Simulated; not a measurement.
C4H7Br can be A, `C/C=C(\C)Br`, or B, `C=C(Br)CC`.

Computed with an electronic-structure code on PBE0-D4/def2-TZVP structures; ΔE is electronic, products minus reactants. CBS: MP2 limit from def2 TZ/QZ plus the TZ coupled-cluster correction, frozen cores. Functionals use def2-TZVPP. B3LYP here is the variant with VWN-RPA as its local correlation; programs differ in this. For Br outer-core shells are correlated without core-valence functions, which leaves a few kJ/mol of doubt a bond. Scalar relativity is left out up to krypton. One conformer a species, not always the lowest.

Which is lower in electronic energy at CCSD(T)/CBS, and by how much? (An estimate is asked.)

The calculation gave: A, by 4.1 kJ/mol.

Give E(B) − E(A) in kJ/mol with MP2/def2-TZVPP, HF/def2-TZVPP, B3LYP, PBE-D4, CCSD/def2-TZVPP, B2PLYP, PBE0-D4. (An estimate is asked.)

Computed: MP2/def2-TZVPP 4.4, HF/def2-TZVPP 4.7, B3LYP 8.6, PBE-D4 9.2, CCSD/def2-TZVPP 4.1, B2PLYP 6.8, PBE0-D4 8.5. None reverses the order clearly.

Largest T1 diagnostic: 0.009.

Wall times of runs on species here (12 atoms): PBE-D4/def2-TZVPP single point (2 runs), 3.3 to 3.4 s each; CCSD(T)/def2-TZVPP single point (2 runs), 3.5 to 6.3 min each. They ran on 4 threads of Arm Neoverse V1 or Intel Xeon Platinum 8259CL. The hosts were shared, so the times are rough. The program was a development build.
